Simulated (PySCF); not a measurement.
Structure problem from calculated spectra and properties.

Elements present: C, Cl, H, S and Si. Monoisotopic mass: 240.0591 u.

| Quantity | Value |
| --- | --- |
| UV, strongest line | among the 10 lowest singlet transitions: S3 at 6.48 eV (191 nm, f = 0.108) [TDDFT CAM-B3LYP/def2-SVPD] |
| UV, first state | lowest singlet excitation: 5.61 eV (221 nm, f = 0.001) [TDDFT CAM-B3LYP/def2-SVPD] |
| Rotational structure | rotational constants A, B, C: 1.150, 0.208, 0.199 GHz [PBE0-D3(BJ)/def2-SVP] |
| Triplet | lowest triplet excitation (Tamm–Dancoff): 5.17 eV [TDA CAM-B3LYP/def2-SVPD] |
| 1H NMR | chemical shifts (computed TMS as zero) by class: 2.17 (2 H), 1.34 (2 H), 1.16 (2 H), 1.03 (3 H), 0.46 (6 H), 0.39 (6 H) ppm [GIAO PBE0/pcSseg-1] |
| Polarisability | 189.3 au [CAM-B3LYP/def2-SVPD] |
| NMR, other nuclei | isotropic shieldings of nuclei other than C and H, by class: 319 (1 Si), 354 (1 Si), 641 (1 S), 962 (1 Cl) ppm [GIAO PBE0/pcSseg-1] |
| 13C NMR | chemical shifts (computed TMS as zero) by class: 37.2 (1 C), 31.4 (1 C), 26.8 (1 C), 16.3 (1 C), 2.5 (2 C), -2.5 (2 C) ppm [GIAO PBE0/pcSseg-1] |
| Dipole | 2.18 D [CAM-B3LYP/def2-SVPD] |

The electronic properties come from PySCF, for the isolated species, density fitting. Levels stand in brackets. NMR shifts are as computed; neighbouring signals can stand in another order in a measured spectrum. One conformer (not necessarily the lowest) at the PBE0-D3(BJ)/def2-SVP geometry, without solvent, vibrations or thermal averaging. NMR classes are plain means over equivalent atoms (diastereotopic ones count apart unless rotation or inversion swaps them), as if these changed places fast.

**Question.** Which formula fits the mass and the elements?

**Answer.** C8H21ClSSi2 (calculated 240.0591). No other formula that holds each of these elements comes within 0.0003 u with a fitting electron parity and a possible valence count.

**Question.** What is the compound? Reason from the data.

**Answer.** Numbering: `[CH3:1][CH2:2][CH2:3][CH2:4][S:5][Si:6]([CH3:7])([CH3:8])[Si:9]([CH3:10])([CH3:11])[Cl:12]`. Its formula, C8H21ClSSi2, gives 0 degrees of unsaturation, so no ring and no π bond. 8 carbons fall into 6 classes; from least to most shielded: chain CH2 carbon [C3] (37.2 ppm), sp3 carbon bound to sulfur [C4] (31.4 ppm), chain CH2 carbon [C2] (26.8 ppm), methyl carbon [C1] (16.3 ppm), Si-methyl carbon [C10/C11] (2.5 ppm, 2 C), Si-methyl carbon [C7/C8] (-2.5 ppm, 2 C). Hydrogen classes from least to most shielded: 2 H on an sp3 carbon bound to sulfur, C4 (2.17 ppm), 2 H on a chain CH2 carbon, C3 (1.34 ppm), 2 H on a chain CH2 carbon, C2 (1.16 ppm), 3 H on a methyl carbon, C1 (1.03 ppm), 6 H on 2 Si-methyl carbons, C10/C11 (0.46 ppm), 6 H on 2 Si-methyl carbons, C7/C8 (0.39 ppm). The other shieldings belong to: 319 ppm, chlorine-bound silicon [Si9]; 354 ppm, four-coordinate silicon [Si6]; 641 ppm, sulfur bonded to C and Si [S5]; 962 ppm, silicon-bound chlorine [Cl12]. The optimised geometry has point group Cs and is an asymmetric top. Structure: `S(CCCC)[Si](C)(C)[Si](Cl)(C)C`. Computed isomers that give other values at the same levels: `CC(C)(C)S[Si](C)(C)[Si](C)(C)Cl` (static isotropic polarisability: 187.3 au). The assignments are read from this structure; whether some other isomer fits the data as well wasn't checked.

Wall times with 33 atoms in the input: PBE0/pcSseg-1 NMR shielding, 91 s; PBE0-D3(BJ)/def2-SVP geometry optimisation, 4.1 min; TDDFT CAM-B3LYP/def2-SVPD (2 runs), 3.1 to 6.6 min each. They ran on 2 threads of AMD EPYC or AMD EPYC 9R14. The times give a sense of scale, and aren't a controlled comparison. The hosts were shared with other jobs.
